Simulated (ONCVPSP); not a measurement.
## Md (Z = 101): excitation energies, all-electron against ONCV

* Element: mendelevium (Md)
* Generator: ONCVPSP 4.0.1
* Type: optimised norm-conserving Vanderbilt (ONCV)
* Functional: PBE
* Relativity: scalar-relativistic
* Frozen core: [Xe] 4f14 5d10
* Valence charge: 23
* Reference configuration: 5f13 6s2 6p6 7s2
* Partial waves: 6s+7s: rc 1.90 bohr, ncon 3, nbas 7, qcut 5.9 1/bohr, 2 projectors; 6p: rc 1.95 bohr, ncon 4, nbas 8, qcut 6.3 1/bohr, 2 projectors, debl 1.5 Ha; d scattering state at 0.33 Ha: rc 1.50 bohr, ncon 4, nbas 7, qcut 6.9 1/bohr, 3 projectors, debl 4 Ha; 5f: rc 1.00 bohr, ncon 4, nbas 7, qcut 10.8 1/bohr, 2 projectors, debl 3.4 Ha
* Local potential: polynomial inside 0.85 bohr (lpopt 5, dvloc0 -1 Ha)
* Core correction: none

Energies are relative to the spin-unpolarised reference configuration 5f13 6s2 6p6 7s2; without spin polarisation the order of configurations can differ from experiment.

Q: Give the all-electron excitation energy and the error of the potential for: 5f13 6s2 6p6 7s1; 5f13 6s2 6p6 7s0; 5f12 6s2 6p6 7s0; 5f13 6s1 6p6 7s2.

A:

| valence configuration | charge | ΔE all-electron (eV) | error AE − PS (meV) |
| --- | --- | --- | --- |
| 5f13 6s2 6p6 7s1 | +1 | 6.809 | -4.9 |
| 5f13 6s2 6p6 7s0 | +2 | 19.594 | -13 |
| 5f12 6s2 6p6 7s0 | +3 | 47.549 | +20 |
| 5f13 6s1 6p6 7s2 | +1 | 67.929 | -127 |

Note: ghosts flagged at negative energy: s at -565.1 eV, p at -283.9 eV, d at -122.5 eV; GHOST(+) flagged for s at 125.6 eV. A true bound ghost makes a file unfit for plane-wave use.

Time and hardware: the ONCVPSP run behind this took 7.6 s (wall time) on one thread (processor not recorded).
